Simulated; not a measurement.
Fm33+, configuration [Kr] 4d10 4f14 5s2 5p5.

All-electron calculation, non-relativistic Kohn-Sham, LB94 model potential, spin-polarised, spherical densities, point nucleus; open shells are filled with parallel spins first (spin-orbit coupling, left out, can overturn this in heavy ions); relativity is left out, which matters for an element this heavy. Program: a radial shooting solver on a logarithmic mesh with Libxc functionals.

Energy parts (hartree):
part                   energy
kinetic            30837.1696
electron-nucleus  -70555.1882
Hartree             9375.1234
(The LB94 potential has no energy functional, so no total or exchange-correlation energy is given.)

Orbitals (lengths in bohr, moments of r in powers of bohr):
| orbital | occ. | eigenvalue (hartree) | <r> |
|---|---|---|---|
| 1s up | 1 | -4437.015 | 0.01510 |
| 1s down | 1 | -4437.014 | 0.01510 |
| 2s up | 1 | -814.3556 | 0.06298 |
| 2s down | 1 | -814.3486 | 0.06298 |
| 2p up | 3 | -791.6770 | 0.05304 |
| 2p down | 3 | -791.6646 | 0.05304 |
| 3s up | 1 | -238.3179 | 0.1555 |
| 3s down | 1 | -238.3097 | 0.1555 |
| 3p up | 3 | -226.9534 | 0.1471 |
| 3p down | 3 | -226.9440 | 0.1471 |
| 3d up | 5 | -205.6908 | 0.1269 |
| 3d down | 5 | -205.6832 | 0.1269 |
| 4s up | 1 | -88.69953 | 0.3248 |
| 4s down | 1 | -88.69609 | 0.3249 |
| 4p up | 3 | -83.25679 | 0.3223 |
| 4p down | 3 | -83.25350 | 0.3224 |
| 4d up | 5 | -73.07938 | 0.3142 |
| 4d down | 5 | -73.07707 | 0.3143 |
| 4f up | 7 | -58.92538 | 0.2926 |
| 4f down | 7 | -58.92235 | 0.2927 |
| 5s up | 1 | -44.04915 | 0.6028 |
| 5s down | 1 | -44.02533 | 0.6021 |
| 5p up | 3 | -41.61511 | 0.6121 |
| 5p down | 2 | -41.58919 | 0.6114 |

The highest occupied level is 5p down at -1131.7 eV. Spin moment in Bohr magnetons: 1. For comparison, the ionisation energy in NIST's Atomic Spectra Database is 1150 eV (theoretical). In exact Kohn-Sham theory the highest level is minus the ionisation energy, but local and semilocal functionals leave it too shallow, through self-interaction and a potential that decays too fast; potentials with the right tail come closer. Summed over all electrons, <r^2> = 6.768 bohr^2, which gives a Langevin (diamagnetic) susceptibility term of -5.36 x 10^-6 cm^3/mol.

Time and hardware: the calculation behind this took 0.2 s of wall time on one thread (processor not recorded).
